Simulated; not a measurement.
Isoelectronic series with 13 electrons, all held in the configuration [Ne] 3s2 3p1, which need not be the ground one along the series. All-electron calculation, scalar-relativistic Kohn-Sham, BLYP, spin-polarised, spherical densities, finite nucleus; open shells are filled with parallel spins first (spin-orbit coupling, left out, can overturn this in heavy ions); Fermi nuclear charge, rms radius of each element as measured or else 0.836 A^(1/3) + 0.57 fm. Program: a radial shooting solver on a logarithmic mesh with Libxc functionals. Total energies (hartree) and mean radii <r> (bohr):

| ion | E (hartree) | 3p up | 3s down |
|---|---|---|---|
| At72+ | -16147.1213 | 0.1527 | 0.1535 |
| Rn73+ | -16584.6323 | 0.1505 | 0.1511 |
| Fr74+ | -17030.3705 | 0.1484 | 0.1488 |
| Ra75+ | -17484.0746 | 0.1464 | 0.1465 |
| Ac76+ | -17946.2013 | 0.1444 | 0.1442 |
| Th77+ | -18416.0951 | 0.1424 | 0.1420 |
| Pa78+ | -18895.2031 | 0.1405 | 0.1398 |
| U79+ | -19381.9789 | 0.1386 | 0.1377 |
| Np80+ | -19878.7647 | 0.1368 | 0.1356 |
| Pu81+ | -20383.2783 | 0.1350 | 0.1335 |
| Am82+ | -20897.6704 | 0.1332 | 0.1315 |
| Cm83+ | -21422.0953 | 0.1315 | 0.1295 |
| Bk84+ | -21955.6233 | 0.1298 | 0.1276 |

Cost: 13 timed runs behind this took 0.13 to 0.15 s of wall time each (median 0.14 s), on one thread (processor not recorded).
